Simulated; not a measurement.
Reactions of `CS[SiH](N)F`.

Program: an electronic-structure code. Geometries: PBE0-D4/def2-TZVP. ΔE: electronic, gas phase. CBS: MP2 limit from def2 TZ/QZ plus the TZ coupled-cluster correction, frozen cores. This one scheme is used for every species. Functionals use def2-TZVPP. def2 core potentials past Kr. For Hf, In, Se outer-core shells are correlated without core-valence functions, which leaves a few kJ/mol of doubt a bond. Scalar relativity is left out up to krypton. Each species was taken in one conformer, which may not be the lowest. Close contacts that the SMILES don't draw, and that count in the energies: Al···F 2.03 Å in `N[SiH](F)[CH2][AlH2]`.

```
                                                                            reaction  PBE0-D4 (kJ/mol)
            `CS[SiH](N)F` + `[F][In]([F])[SeH]` → `C[Se][In]([F])[F]` + `N[SiH](F)S`                -4
`CS[SiH](N)F` + `[OH][Hf]([F])([SH])[Cl]` → `C[S][Hf]([OH])([F])[Cl]` + `N[SiH](F)S`                10
                          `CS[SiH](N)F` + disilane → `N[SiH](F)[SiH2][SiH3]` + CH₃SH                63
                            `CS[SiH](N)F` + `N[SiH2]N` → `N[SiH2]N[SiH](N)F` + CH₃SH               -13
                      `CS[SiH](N)F` + `[CH3][AlH2]` → `N[SiH](F)[CH2][AlH2]` + CH₃SH                23
                                         `CS[SiH](N)F` + HCl → `N[SiH](F)Cl` + CH₃SH               -37
                                          `CS[SiH](N)F` + NH₃ → `N[SiH](N)F` + CH₃SH                 0
```

Question: Give the CCSD(T)/CBS values in the same order. (An estimate is asked.)

Answer: The calculation gave: -7, 9, 71, -18, 21, -39, -5 kJ/mol.

Largest T1 diagnostic: 0.015, for `[OH][Hf]([F])([SH])[Cl]`.

Wall-clock times of runs on species here (2 to 14 atoms): PBE0-D4/def2-TZVPP single point (17 runs), 0.2 to 4.6 s each on 2 to 4 threads, plus one NVIDIA H100 GPU for 2 of the runs; PBE0-D4/def2-TZVP vibrational analysis (12 runs), 1.5 s to 2.3 min each on 2 to 4 threads. They ran on various AMD EPYC, Arm Neoverse and Intel Xeon processors (where recorded). Some hosts and some GPUs were shared, so the times are rough. The program was a development build.
